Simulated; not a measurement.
The numbers below are computed, except where a source is named.
Dispersion coefficients C6 (hartree bohr^6) between ground-configuration atoms and ions, from the Casimir-Polder integral (3/pi) of alpha_A(iw) alpha_B(iw). Level of theory: scalar-relativistic Kohn-Sham, exchange-only LDA, spin-polarised, spherical densities, finite nucleus; open shells are filled with parallel spins first (spin-orbit coupling, left out, can overturn this in heavy ions); Fermi nuclear charge, rms radius of each element as measured or else 0.836 A^(1/3) + 0.57 fm (a radial shooting solver on a logarithmic mesh with Libxc functionals). Response by self-consistent Sternheimer equations with the Hartree and adiabatic exchange-only LDA kernel, the relativistic mass of each level held fixed and spin-orbit coupling left out. For heavy and open-shell atoms this level of theory can miss by tens of per cent.

C6       Hg     Nb    As+     Rf   Db2+
Hg    355.7
Nb    586.8   1088
As+   193.4  310.6  106.1
Rf    684.0   1257  362.8   1460
Db2+  263.7  421.6  144.0  493.7  197.7

Static polarisabilities (bohr^3): Hg ([Hg]) 36.20, Nb ([Kr] 4d4 5s1) 95.96, As+ ([Ar] 3d10 4s2 4p2) 17.28, Rf ([Rn] 5f14 6d2 7s2) 127.5, Db2+ ([Rn] 5f14 6d2 7s1) 24.25. The combination rule 2 Ca Cb / ((alpha_b/alpha_a) Ca + (alpha_a/alpha_b) Cb) gives 294.1 for Nb-As+, against 310.6 from the integral.

Cost: 5 timed runs behind this took 0.84 to 3.1 s of wall time each (median 2 s), on one thread (processor not recorded).
